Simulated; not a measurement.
HFOSi, SMILES `O[Si]F` (lower singlet) (charge 0, multiplicity 1). This singlet lies 3.03 eV below the relaxed triplet at the level frozen-core CCSD(T)/cc-pVTZ.

Cartesian coordinates (Å):
```xyz
4

O     -0.9302     0.3259     0.0272
Si     0.6224     0.8455     0.0294
F      1.4331    -0.5550    -0.0443
H     -1.1253    -0.6164    -0.0124
```
Charge 0, multiplicity 1.

Give the natural occupations of the active orbitals, the CASSCF energy and the corrected energy for frozen-core SC-NEVPT2@CASSCF(2e,2o)/cc-pVTZ // PBE0-D3(BJ)/def2-TZVP run with an electronic-structure code.


| Quantity | Value |
|---|---|
| natural occupations | 1.92, 0.08 |
| CASSCF energy | -464.0059 Ha |
| corrected energy | -464.5755 Ha |
